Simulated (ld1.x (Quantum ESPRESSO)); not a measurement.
LDA (PZ) TM dataset for nickel (Ni), scalar-relativistic all-electron reference.

ld1.x (Quantum ESPRESSO) 7.5 input, shortened:

```
&input
   title='Ni', zed=28., rel=1, dft='PZ', iswitch=3,
   config='[Ar] 3d8 4s0 4p0'
 /
 &inputp
   pseudotype=2, tm=.true., lloc=2,
   nlcc=.true., rcore=0.80
 /
3
4S  1  0   0.00   0.00  1.50  1.50  0.0
3P  2  1   6.00   0.00  1.25  1.25  0.0
3D  3  2   8.00   0.00  0.80  0.80  0.0
 &test
   configts(1)='3p6 3d8 4s0 4p0'
 /
```

All-electron outer shells of the reference configuration (LDA (PZ), scalar-relativistic, ld1.x):

```tsv
shell	level (eV)	outermost node (bohr)	outermost maximum (bohr)
3s	-130.27	0.30	0.64
3p	-91.05	0.27	0.65
3d	-28.71	–	0.63
4s	-21.84	0.91	2.00
4p	-15.06	0.99	2.38
```

(1) Estimate the cutoffs (Ry, on a coarse ladder) from which the occupation-weighted sum of valence levels, in a spherical-Bessel basis at the reference potential, stays within 10 and 1 mRy of its value at 400 Ry.

(2) Does the potential have ghost states?

(3) Which valence shell sets the plane-wave cutoff?

(4) Tests: 3p6 3d8 4s2 4p0; 3p6 3d8 4s1 4p0; 3p6 3d7 4s0 4p0; 3p6 3d9 4s1 4p0; 3p6 3d9 4s0 4p0; 3p6 3d8 4s1 4p1; 3p6 3d6 4s0 4p0. Which has the largest error in its energy relative to the reference configuration, and how large is it?

## Answers

(1) 300 Ry and over 300 Ry.

(2) Ghost state, extra bound levels that the all-electron valence spectrum of the same l lacks: s at -473.2 eV. A true bound ghost makes a file unfit for plane-wave use. The logarithmic derivative shows an extra or strongly shifted pseudo pole above the reference energy (s near -0.63 Ry).

(3) 3d: its level needs 300 Ry to come within 1 mRy, against 90 Ry for 3p.

(4) 3p6 3d6 4s0 4p0, with -168 meV (all-electron minus pseudo) on +95.67 eV.

The run behind this took 1.8 s on one thread (processor not recorded).
